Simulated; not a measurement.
Ca, configuration [Ar] 4f2 (not the ground configuration).

Calculated with a radial shooting solver on a logarithmic mesh with Libxc functionals: non-relativistic Kohn-Sham, PBEsol, spin-polarised, spherical densities, point nucleus; open shells are filled with parallel spins first.

Energy parts (Ry):
total: -1352.06311
kinetic: 1350.57279
electron-nucleus: -3190.62538
Hartree: 557.44876
exchange-correlation: -69.45928

Orbitals (lengths in bohr, moments of r in powers of bohr; r(max) is where P^2 peaks; r(90%) holds 90 % of the orbital's charge):
| orbital | occ. | eigenvalue (Ry) | <1/r> | <r^2> | r(max) | r(90%) |
|---|---|---|---|---|---|---|
| 1s down | 1 | -289.0147 | 19.52 | 0.008052 | 0.05085 | 0.138 |
| 1s up | 1 | -289.0147 | 19.52 | 0.008052 | 0.05085 | 0.138 |
| 2s down | 1 | -30.83793 | 4.003 | 0.1596 | 0.3025 | 0.571 |
| 2s up | 1 | -30.83792 | 4.003 | 0.1596 | 0.3025 | 0.571 |
| 2p down | 3 | -25.26125 | 3.933 | 0.1338 | 0.2475 | 0.542 |
| 2p up | 3 | -25.26123 | 3.933 | 0.1338 | 0.2475 | 0.542 |
| 3s up | 1 | -4.09803 | 1.205 | 1.547 | 0.9985 | 1.74 |
| 3s down | 1 | -4.09795 | 1.205 | 1.547 | 0.9985 | 1.74 |
| 3p up | 3 | -2.72780 | 1.084 | 1.864 | 1.048 | 1.94 |
| 3p down | 3 | -2.72760 | 1.084 | 1.863 | 1.048 | 1.94 |
| 4f up | 2 | -0.05081 | 0.1081 | 121.2 | 9.512 | 15.0 |

The highest occupied level is 4f up at -0.691 eV. The spin density at the nucleus is -0.003112 e/bohr^3 (1s 0.000121, 2s -0.000025, 3s -0.003208), a Fermi contact field of -0.163 T.

Timing: the run behind this took 0.21 s of wall time on one thread (processor not recorded).
